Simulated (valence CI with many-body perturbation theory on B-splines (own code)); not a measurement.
Level structure of Md⁹⁵⁺

Computed by configuration interaction combined with many-body perturbation theory (CI+MBPT): four valence electrons over a frozen Dirac-Fock core [He], a basis of 11 s, 11 p, 10 d, 8 f, 5 g, 2 h functions for each j, with the one-electron correlation potential Σ1, the two-electron term Σ2, the three-electron term Σ3, Breit, model QED; selected CI, second order for the rest, scaled by the run's own slope (own B-spline code, finite nucleus).

No measured spectrum was set against this ion. As an estimate, large intervals hold to a few tenths of a per cent, small ones and those within an open d or f shell to about a per cent. Among the levels kept, up to 1000 cm⁻¹ of a level comes from second order outside the variational space, and about a tenth of that is noise between levels of different J, which matters for small intervals.

Levels 91 to 135 of 160, with energies above the lowest level, (2s^2 2p1/2^2) J=0. "Leading %" is the weight of the configuration and term that name the level; weights of strongly mixed levels are sums over their largest components and can fall short, so below about 35 % the name and the second component can differ from the true leading terms, or belong to a minority configuration. In the jj column 3d3/2^4 stands for four electrons in 3d with j = 3/2.

```tsv
No.	Configuration	Term	J	E (eV)	Leading %	Second component	Leading jj
91	2s2p²3p	⁵D°	3	31591	49	32 % 2s2p²3p ⁵P°	2s 2p1/2 2p3/2 3p3/2 (100 %)
92	2s2p²3p	³P°	1	31608	28	26 % 2s2p²3p ⁵P°	2s 2p1/2 2p3/2 3p3/2 (100 %)
93	2s2p²3p	³F°	4	31628	65	34 % 2s2p²3p ⁵D°	2s 2p1/2 2p3/2 3p3/2 (99 %)
94	2s2p²3p	³D°	2	31630	46	16 % 2s2p²3p ⁵P°	2s 2p1/2 2p3/2 3p3/2 (100 %)
95	2s2p²3p	³P°	0	31655	77	14 % 2s2p²3p ⁵D°	2s 2p1/2 2p3/2 3p3/2 (100 %)
96	2s2p²3p	³P°	2	31656	48	18 % 2s2p²3p ¹D°	2s 2p1/2 2p3/2 3p3/2 (99 %)
97	2s2p²3p	³D°	3	31674	56	24 % 2s2p²3p ¹F°	2s 2p1/2 2p3/2 3p3/2 (100 %)
98	2s2p²3p	¹P°	1	31680	43	13 % 2s2p²3p ³D°	2s 2p1/2 2p3/2 3p3/2 (100 %)
99	2s2p²4p	³P°	2	31710	38	17 % 2s2p²4p ⁵P°	2s 2p1/2^2 4p3/2 (99 %)
100	2s2p²4p	³D°	1	31713	28	22 % 2s2p²4p ¹P°	2s 2p1/2^2 4p3/2 (99 %)
101	2s2p²3d	⁵F	2	31714	43	18 % 2s2p²3d ³P	2s 2p1/2 2p3/2 3d3/2 (100 %)
102	2s2p²3d	⁵D	1	31722	45	22 % 2s2p²3d ⁵F	2s 2p1/2 2p3/2 3d3/2 (99 %)
103	2s2p²3d	⁵F	3	31724	44	21 % 2s2p²3d ³F	2s 2p1/2 2p3/2 3d3/2 (100 %)
104	2s2p²3d	⁵D	0	31730	81	17 % 2s2p²3d ³P	2s 2p1/2 2p3/2 3d3/2 (100 %)
105	2s2p²4d	³D	1	31747	48	32 % 2s2p²4d ⁵F	2s 2p1/2^2 4d3/2 (99 %)
106	2s2p²4d	³D	2	31749	30	16 % 2s2p²4d ³F	2s 2p1/2^2 4d3/2 (99 %)
107	2s2p²3d	³G	4	31757	34	24 % 2s2p²3d ¹G	2s 2p1/2 2p3/2 3d3/2 (100 %)
108	2s2p²3d	³D	3	31766	34	28 % 2s2p²3d ³F	2s 2p1/2 2p3/2 3d3/2 (99 %)
109	2s2p²3p	³D°	3	31767	46	32 % 2s2p²3p ³F°	2s 2p1/2 2p3/2 3p3/2 (98 %)
110	2s2p²3p	³D°	2	31770	37	28 % 2s2p²3p ³P°	2s 2p1/2 2p3/2 3p3/2 (99 %)
111	2s2p²3d	³D	2	31778	35	16 % 2s2p²3d ⁵P	2s 2p1/2 2p3/2 3d3/2 (99 %)
112	2s²2p3d	³F°	4	31790	98		2s^2 2p3/2 3d5/2 (98 %)
113	2s2p²3p	¹D°	2	31791	33	16 % 2s2p²3p ³D°	2s 2p1/2 2p3/2 3p3/2 (75 %)
114	2s2p²3d	³P	1	31794	34	28 % 2s2p²3d ⁵P	2s 2p1/2 2p3/2 3d3/2 (100 %)
115	2s2p²3p	³P°	0	31795	79	20 % 2s2p²3p ¹S°	2s 2p1/2 2p3/2 3p3/2 (100 %)
116	2s2p²3p	³P°	1	31801	32	30 % 2s2p²3p ³S°	2s 2p1/2 2p3/2 3p3/2 (97 %)
117	2s2p²3p	³P°	1	31808	44	27 % 2s2p²3p ¹P°	2s 2p1/2 2p3/2 3p3/2 (96 %)
118	2s²2p3d	¹D°	2	31813	33	32 % 2s²2p3d ³P°	2s^2 2p3/2 3d5/2 (74 %)
119	2s²2p3d	³D°	3	31830	67	28 % 2s²2p3d ¹F°	2s^2 2p3/2 3d5/2 (96 %)
120	2s²2p3d	¹P°	1	31855	56	27 % 2s²2p3d ³P°	2s^2 2p3/2 3d5/2 (93 %)
121	2s2p²3d	³F	2	31877	67	9 % 2s2p²3d ¹D	2s 2p1/2 2p3/2 3d3/2 (100 %)
122	2s2p²3d	³G	3	31880	48	25 % 2s2p²3d ¹F	2s 2p1/2 2p3/2 3d3/2 (99 %)
123	2s2p²3d	³D	1	31892	36	24 % 2s2p²3d ¹P	2s 2p1/2 2p3/2 3d3/2 (100 %)
124	2s2p²3d	³F	2	31905	26	18 % 2s2p²3d ¹D	2s 2p1/2 2p3/2 3d3/2 (86 %)
125	2s2p²3d	³D	1	31909	50	20 % 2s2p²3d ¹P	2s 2p1/2 2p3/2 3d3/2 (100 %)
126	2s2p²3d	³P	0	31922	77	23 % 2s2p²3d ¹S	2s 2p1/2 2p3/2 3d3/2 (100 %)
127	2s2p²4d	³D	3	31933	40	15 % 2s2p²4d ⁵D	2s 2p1/2^2 4d5/2 (99 %)
128	2s2p²4d	³D	2	31946	22	20 % 2s2p²4d ³F	2s 2p1/2^2 4d5/2 (86 %)
129	2s2p²4f	³F°	3	31948	29	16 % 2s2p²4f ³G°	2s 2p1/2^2 4f5/2 (100 %)
130	2s2p²4f	³F°	2	31950	47	30 % 2s2p²4f ⁵G°	2s 2p1/2^2 4f5/2 (100 %)
131	2s2p²4f	³F°	4	32032	41	16 % 2s2p²4f ⁵D°	2s 2p1/2^2 4f7/2 (100 %)
132	2s2p²4f	³F°	3	32035	27	21 % 2s2p²4f ³G°	2s 2p1/2^2 4f7/2 (100 %)
133	2s2p²3d	⁵D	4	32125	44	37 % 2s2p²3d ⁵F	2s 2p1/2 2p3/2 3d5/2 (100 %)
134	2s2p²3d	³P	2	32162	28	22 % 2s2p²3d ³F	2s 2p1/2 2p3/2 3d5/2 (100 %)
135	2s2p²3d	³G	5	32165	65	34 % 2s2p²3d ⁵F	2s 2p1/2 2p3/2 3d5/2 (100 %)
```

Cost: the run behind this took 76 s of wall time on one thread of AMD EPYC 7R43 (Zen 3). The host was shared with other jobs, which can slow a run.
